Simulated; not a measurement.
Reading a saddle point

A first-order saddle point of C₂H₁₀SSi, singlet, PBE0-D4/def2-TZVP, with one imaginary mode of 971i cm⁻¹:

```csv
atom,x (Å),y (Å),z (Å)
Si1,-0.3164,-0.2869,0.2797
S2,2.0819,0.6283,0.1332
C3,-0.2772,-0.7972,-1.5111
C4,-0.8504,1.3918,0.8718
H5,-1.3561,-1.2208,0.8498
H6,1.2565,-0.6196,1.1520
H7,0.6029,-1.1720,1.4691
H8,2.5488,-0.3480,-0.6615
H9,-1.2932,-1.0442,-1.8341
H10,0.1471,-0.0181,-2.1434
H11,0.3300,-1.6991,-1.6260
H12,-0.4942,2.1770,0.2046
H13,-1.9401,1.4249,0.9487
H14,-0.4395,1.5838,1.8672
```

Basis: def2-TZVPP and def2-QZVPP; cores frozen in the correlated methods. Extrapolation: Hartree–Fock as exp(−7.88 √X), correlation as X^−2.97.

(1) Which contacts change along the imaginary mode, and what lies on either side? (A judgement: the text doesn't fix the answer.)

(2) Which side is lower, and how far does the saddle lie above each? (To be estimated.)

No T1 diagnostic of these runs exceeds 0.012.

Answers

(1) The calculation gives: The step is C₂H₈SSi (C[SiH](C)S) + H₂ → C₂H₈Si (C[SiH2]C) + H₂S, with the molecules in contact on both sides. Shortening one way: Si1–H7, S2–H6; lengthening the same way: Si1–S2, H6–H7.
```
  pair  one side (Å)  saddle (Å)  other side (Å)
Si1–H7          3.94        1.74            1.50
 S2–H6          3.15        1.81            1.34
Si1–S2          2.15        2.57            4.09
 H6–H7          0.75        0.91            2.32
```

(2) The calculation gives: The side with Si1–S2, H6–H7 short is lower by 41.4 kJ/mol; the saddle lies 242.1 kJ/mol above it and 200.8 kJ/mol above the other (CCSD(T) at an estimated basis limit (MP2 extrapolated from triple and quadruple zeta, plus CCSD(T) − MP2 in triple zeta); electronic energies).

For scale, one of the runs: CCSD(T)/def2-TZVPP, 286 basis functions, launched by `dft run in.yaml --threads 8 --pin off --events-out ev --progress --plain --max-ram 19148MiB`. The run took 64 s on 8 CPU threads of an Intel Xeon Platinum 8488C (shared host), with 8.2 GiB of host memory at its peak.
